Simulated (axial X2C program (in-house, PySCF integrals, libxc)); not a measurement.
BkCN: the levels of the configuration f9 s1

Computed with an in-house all-electron X2C program for linear molecules (integrals from PySCF): two-component X2C with atomic mean-field Coulomb and Gaunt terms, basis Bk dyall-v3z, C dyall-v3z, N dyall-av3z (cores contracted in-house). Orbitals come from Hartree–Fock averaged over the configuration Bk f9 s1; CI then distributes these electrons over the f, s shells of Bk.

Bk–C–N held linear, bonds 2.549 and 1.160 Å (the second held) (near the minimum of the configuration average).

Active spinors (ω > 0):

```tsv
shell	ω	ε (eV)	character
f	5/2	-4.85	100% Bk f
f	3/2	-4.75	100% Bk f
f	1/2	-4.68	99% Bk f
f	7/2	-3.48	100% Bk f
f	5/2	-3.40	100% Bk f
f	3/2	-3.34	100% Bk f
f	1/2	-3.28	99% Bk f
s	1/2	-3.10	70% Bk s, 17% Bk p, 6% Bk d
```

Lowest levels of this model:

```tsv
Ω	energy (cm⁻¹)	g∥	μ (D)	configuration
8	0	21.58	-7.95	100% f9 s1
7	306	18.74	-7.94	100% f9 s1
6	585	15.95	-7.91	100% f9 s1
5	815	13.24	-7.89	100% f9 s1
4	984	10.58	-7.88	100% f9 s1
3	1094	7.95	-7.89	100% f9 s1
2	1158	5.32	-7.90	100% f9 s1
1	1190	2.66	-7.90	100% f9 s1
0	1199	0.00	-7.91	100% f9 s1
7	2021	17.80	-7.96	100% f9 s1
6	2301	15.23	-7.94	100% f9 s1
5	2575	12.64	-7.91	100% f9 s1
4	2790	10.09	-7.89	100% f9 s1
3	2936	7.56	-7.89	100% f9 s1
2	3020	5.05	-7.90	100% f9 s1
1	3061	2.53	-7.91	100% f9 s1
0	3073	0.00	-7.92	100% f9 s1
7	6456	18.40	-7.93	100% f9 s1
6	6685	15.32	-7.90	100% f9 s1
5	6908	12.56	-7.89	100% f9 s1
4	7093	10.02	-7.89	100% f9 s1
3	7237	7.59	-7.89	100% f9 s1
2	7333	5.16	-7.89	100% f9 s1
6	7376	15.75	-7.89	100% f9 s1
1	7386	2.62	-7.89	100% f9 s1
0	7403	0.00	-7.89	100% f9 s1
5	7509	13.08	-7.92	100% f9 s1
4	7648	10.36	-7.91	100% f9 s1
3	7802	7.61	-7.90	100% f9 s1
2	7953	4.94	-7.89	100% f9 s1
```

g∥ is the magnitude of 2⟨Lz + ge Sz⟩ for the +Ω component. μ is positive if the N end is positive.

(1) From Ω and g∥ of the lowest level, whose 2⟨Lz + ge Sz⟩ is positive, find ⟨Sz⟩ and ⟨Lz⟩ (ge = 2.0023).

Occupations of the active spinors in the lowest level by ω, shell by shell in order of energy: -7/2: 0.00; -5/2: 0.96 0.04; -3/2: 0.90 0.10; -1/2: 0.81 0.19 0.00; 1/2: 0.67 0.33 1.00; 3/2: 1.00 1.00; 5/2: 1.00 1.00; 7/2: 1.00. The leading determinant has weight 0.49 among 106.

This point took 8.3 s on 1 thread of Arm Neoverse N1 (shared host).

Dynamic correlation is missing, so gaps between terms are too wide and other configurations may lie lower; the lowest level listed is that of this model, not necessarily the ground state. At most 4 roots were kept for each Ω > 0 (twice that for Ω = 0) within 2.2 eV of the lowest, so higher up levels can be missing between those listed; levels with Ω > 0 are doubly degenerate and listed once, Ω = 0 levels singly. The molecule was held linear; bending was not examined.

Answers

(1) Ω = ⟨Lz⟩ + ⟨Sz⟩ = 8 and ⟨Lz⟩ + ge⟨Sz⟩ = 10.790, so ⟨Sz⟩ = 2.78 and ⟨Lz⟩ = 5.22.
